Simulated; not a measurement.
One change: `C=C([SiH3])S` becomes `C=[C](S)[AlH][OH]`.

PBE0-D4/def2-TZVP geometries, multiplicity 1. Each molecule was computed in one conformer, which needn't be the lowest.

```csv
property,`C=C([SiH3])S`
HOMO–LUMO gap (PBE0/def2-TZVPP) / eV,6.14
LUMO energy (ωB97M-V/def2-TZVPP) / eV,1.53
zero-point energy (PBE0-D4/def2-TZVP) / kJ/mol,174.7
LUMO energy (PBE0/def2-TZVPP) / eV,-0.55
size of the dipole moment (PBE/def2-TZVPP) / D,1.08
HOMO–LUMO gap (B3LYP/def2-TZVPP) / eV,5.73
```

What does the change do to each property? (Best estimate.)

The program gave:
| property | `C=[C](S)[AlH][OH]` | shift |
| --- | --- | --- |
| HOMO–LUMO gap (PBE0/def2-TZVPP) / eV | 5.20 | -0.94 |
| LUMO energy (ωB97M-V/def2-TZVPP) / eV | 0.48 | -1.05 |
| zero-point energy (PBE0-D4/def2-TZVP) / kJ/mol | 163.1 | -11.6 |
| LUMO energy (PBE0/def2-TZVPP) / eV | -1.27 | -0.72 |
| size of the dipole moment (PBE/def2-TZVPP) / D | 1.83 | 0.75 |
| HOMO–LUMO gap (B3LYP/def2-TZVPP) / eV | 4.77 | -0.96 |

With PBE0 the HOMO rises by 0.23 eV and the LUMO falls by 0.72 eV, so the gap narrows by about 0.95 eV. PBE moves the HOMO by 0.21 eV and ωB97M-V by 0.24 eV. Dipoles are sizes alone; their direction can turn.

B3LYP here is the variant with VWN-RPA as its local correlation; programs differ in this.

Positive LUMOs are unbound, so they and the gaps depend on the basis.

Wall-clock times of runs on species here (10 atoms): PBE0-D4/def2-TZVPP single point (2 runs), 2.9 to 4.2 s each; B97M-V/def2-TZVPP single point (2 runs), 7 to 14 s each; PBE0-D4/def2-TZVP relaxation (2 runs), 29 to 33 s each; PBE0-D4/def2-TZVP vibrational analysis (2 runs), 2.4 to 2.9 min each. They ran on 2 to 4 threads of Arm Neoverse V2 or Intel Xeon at 2.8 GHz. The hosts were shared with other jobs. The program was a development build.
